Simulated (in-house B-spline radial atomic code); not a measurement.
A calculation on Os4+: its settings, and results tabulated from the run. Method: scalar-relativistic (X2C) PBE, spin-polarised, spherical fractional occupations, Fermi nucleus of rms radius 5.4126 fm. Calculated with a B-spline radial code for spherical atoms.

Command:
```bash
python run_scf.py task.json out
```
Settings (nuclear radius in fm, mass in u):
```
Z                76
configuration    [Xe] 4f14 5d4
hamiltonian      x2c
method           pbe,pbe
spin_polarised   True
nucleus          fermi
rms_radius       5.4126
atomic_mass      191.96148
speed_of_light   137.035999084
```

Output (hartree, bohr):
```
 radial grid: 69 intervals, B-splines of order 8, outer radius 30.8511 bohr

 iter        energy (Eh)    residual
    1      -17250.225723    5.68e-01
    2      -17251.835134    1.16e-01
    3      -17252.101680    3.78e-02
    4      -17252.125057    1.02e-02
    5      -17252.126530    5.79e-03
    6      -17252.127493    3.27e-03
    7      -17252.127629    4.37e-04
    8      -17252.127633    5.55e-05
    9      -17252.127634    1.10e-06
   10      -17252.127634    3.91e-08

 total energy                    -17252.12763
 kinetic                           19593.5458
 electron-nucleus                 -43129.4117
 Hartree                            6627.1230
 exchange-correlation               -343.3848

 orbital      occ     eigenvalue          <r>       <r^2>       <1/r>       r_max
 1s up      1.000     -2706.8157    0.0169161 0.000402278     99.7368     0.01006
 1s down    1.000     -2706.8161    0.0169161 0.000402278     99.7368     0.01006
 2s up      1.000      -472.7711     0.074082  0.00655724     23.3447     0.06323
 2s down    1.000      -472.7607    0.0740815  0.00655718      23.345     0.06323
 2p up      3.000      -413.4929    0.0666843  0.00545127     19.3347     0.05157
 2p down    3.000      -413.4846    0.0666836  0.00545117     19.3349     0.05157
 3s up      1.000      -111.3387      0.19339   0.0429081     8.39096      0.1789
 3s down    1.000      -111.3354     0.193387   0.0429064     8.39098       0.179
 3p up      3.000       -93.8319     0.193745   0.0436326     7.32775      0.1771
 3p down    3.000       -93.8282     0.193741   0.0436305     7.32776      0.1771
 3d up      5.000       -73.5331     0.176167    0.036368     6.81112      0.1444
 3d down    5.000       -73.5260     0.176168   0.0363682     6.81098      0.1444
 4s up      1.000       -24.8292     0.431884     0.21078     3.48701      0.4054
 4s down    1.000       -24.8197      0.43192    0.210804     3.48636      0.4054
 4p up      3.000       -19.0528     0.458538    0.239315     3.06769      0.4248
 4p down    3.000       -19.0439     0.458532    0.239278      3.0673      0.4248
 4d up      5.000       -11.6918      0.48929    0.277264     2.71116      0.4351
 4d down    5.000       -11.6814     0.489061      0.2769     2.71169      0.4351
 5s up      1.000        -5.0549       1.0041     1.13017     1.36372      0.9157
 5s down    1.000        -4.9700     0.996908     1.11432     1.37691       0.911
 5p up      3.000        -3.5671      1.15108     1.49287     1.14766       1.029
 5p down    3.000        -3.4593      1.14262     1.47277     1.15989       1.021
 4f up      7.000        -3.6011     0.556868    0.382236      2.2391      0.4058
 4f down    7.000        -3.5826     0.553384    0.376167     2.24713      0.4056
 5d up      4.000        -1.8189      1.53339     2.68955     0.83784       1.301
```


One-electron X2C: radii and densities carry no picture-change correction, so inner-shell <1/r> comes out high (for 1s by about 2 % at Z = 33, 5 % at 54, 10 % at 75, 30 % at 118) and <r> low.

Cost: a run of the calculation behind this took 0.37 s on one thread (processor not recorded).
